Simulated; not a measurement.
aniline (C$_{6}$H$_{7}$N), singlet, at a GFN2-xTB geometry. Base run: PBE0/STO-3G run with an electronic-structure code.

Geometry (Å):
```xyz
14

N      2.2690    -0.3459     0.2658
C      0.9176    -0.1272     0.0798
C      0.3238     1.0578     0.5149
C     -1.0392     1.2426     0.3941
C     -1.8358     0.2558    -0.1626
C     -1.2531    -0.9229    -0.5978
C      0.1091    -1.1162    -0.4810
H      2.6878    -1.0594    -0.3085
H      2.8393     0.4743     0.3941
H      0.9429     1.8304     0.9495
H     -1.4831     2.1670     0.7350
H     -2.9007     0.4046    -0.2577
H     -1.8649    -1.6985    -1.0357
H      0.5609    -2.0373    -0.8222
```
All else is at the program's defaults.
Base energy -283.72727 Eh.

Each row names what was changed in the base input (with any setting that the change needs).

```csv
change,ΔE vs base (kcal/mol)
base,0.000
lower_state_search = off,0.000
lower_state_search = full,0.000
"final_grid = 6, 12, 29",-0.021
"final_grid = 14, 28, 59",0.001
accuracy = high,-0.004
"point_charge = charge:0.5 position_ang:-4.2636, -3.5793, 2.0391",-1.58
lower_state_search = light,0.000
"final_grid = 10, 20, 41",0.000
"final_grid = 4, 8, 17",-0.63
forces = on,0.000
```
